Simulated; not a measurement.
Program: an electronic-structure code. Geometries: PBE0-D4/def2-TZVP. ΔE: electronic, gas phase. CBS: MP2 limit from def2 TZ/QZ plus the TZ coupled-cluster correction, frozen cores. This one scheme is used for every species. Functionals use def2-TZVPP. B3LYP here is the variant with VWN-RPA as its local correlation; programs differ in this. Each species was taken in one conformer, which may not be the lowest.

Reaction (substitution at a C–N bond): `BN([SiH3])C=C` + `OCCO` → `C=COCCO` + `BN[SiH3]`

`BN([SiH3])C=C`:

```xyz
13

B    -0.493   -1.587    1.006
N    -0.141   -0.430    0.286
Si   -0.548    1.177    0.894
C     0.543   -0.541   -0.935
C     0.932    0.466   -1.709
H    -0.198   -2.657    0.558
H    -1.075   -1.477    2.043
H     0.693    1.970    1.086
H    -1.255    0.996    2.178
H    -1.413    1.880   -0.087
H     0.747   -1.568   -1.223
H     0.752    1.507   -1.465
H     1.455    0.262   -2.633
```

`OCCO`:

Cartesian coordinates in Å:
```
O -0.210 -1.518 -0.743
C 0.279 -0.759 0.334
C 0.393 0.703 -0.031
O -0.857 1.211 -0.469
H -0.920 -1.000 -1.138
H -0.371 -0.866 1.219
H 1.261 -1.158 0.601
H 1.072 0.820 -0.878
H 0.791 1.281 0.812
H -1.438 1.287 0.293
```

`C=COCCO`:

Z-matrix (Å, degrees):
```
C
C 1 1.506
O 1 1.416 2 107.0
H 1 1.097 2 110.5 3 -119.2
H 1 1.097 2 110.8 3 120.0
O 2 1.406 1 112.2 3 62.9
H 2 1.092 1 109.1 3 -178.7
H 2 1.099 1 109.2 3 -61.0
C 3 1.346 1 117.1 2 -177.8
H 6 0.962 2 107.2 1 -55.1
C 9 1.329 3 127.9 1 -1.1
H 9 1.085 3 110.2 1 179.1
H 11 1.081 9 118.6 3 -179.9
H 11 1.081 9 123.6 3 0.1
```

`BN[SiH3]`:

Z-matrix (Å, degrees):
```
Si
N 1 1.745
H 1 1.487 2 110.4
H 1 1.480 2 107.6 3 -120.5
H 1 1.487 2 110.4 3 119.0
B 2 1.399 1 126.7 3 120.4
H 2 1.011 1 116.7 3 -59.6
H 6 1.198 2 119.6 1 -180.0
H 6 1.198 2 119.0 1 -0.0
```

CCSD(T)/CBS gives 0.0 kcal/mol.

(1) Another level gave +0.3 kcal/mol. Which?
A. B3LYP-D4/def2-TZVPP
B. B3LYP/def2-TZVPP
C. HF/def2-TZVPP
D. MP2/def2-TZVPP

Largest T1 diagnostic among the species: 0.013.

## Answers

(1) D. MP2/def2-TZVPP 0.3, HF/def2-TZVPP -3.5, B3LYP-D4 -1.0, B3LYP -2.4 kcal/mol.

The D4 term adds +1.4 kcal/mol with B3LYP and +0.7 kcal/mol with PBE0; it sums over pairs of atoms, weighted by their polarisabilities, and B3LYP, whose exchange is more repulsive, gets the larger term. In def2-TZVPP, CCSD(T) changes the Hartree–Fock value by +3.2 kcal/mol (the triples alone add +0.3 kcal/mol) and MP2 changes it by +3.8 kcal/mol.

CCSD(T)/CBS has its own doubt, a few kJ/mol and more with outer-core shells, so smaller differences from it don't rank the levels.

Wall-clock times of runs on species here (9 to 14 atoms): PBE0-D4/def2-TZVPP single point (4 runs), 1 to 3.2 s each on 2 to 4 threads, plus one NVIDIA H100 GPU for 2 of the runs; B3LYP-D4/def2-TZVPP single point (4 runs), 1.3 to 4.7 s each on 2 to 4 threads, plus one NVIDIA H100 GPU for 2 of the runs; CCSD(T)/def2-TZVPP single point (4 runs), 4.2 to 13 s each on 2 to 4 threads, plus one NVIDIA H100 GPU for 3 of the runs; PBE0-D4/def2-TZVP relaxation (4 runs), 9 to 28 s each on 2 to 4 threads, plus one NVIDIA H100 GPU for 2 of the runs; PBE0-D4/def2-TZVP vibrational analysis (2 runs), 32 to 81 s each on 2 to 4 threads, plus one NVIDIA H100 GPU for one of the runs. They ran on AMD EPYC 7R13 or Arm Neoverse V2. The hosts and some GPUs were shared with other jobs. The program was a development build.
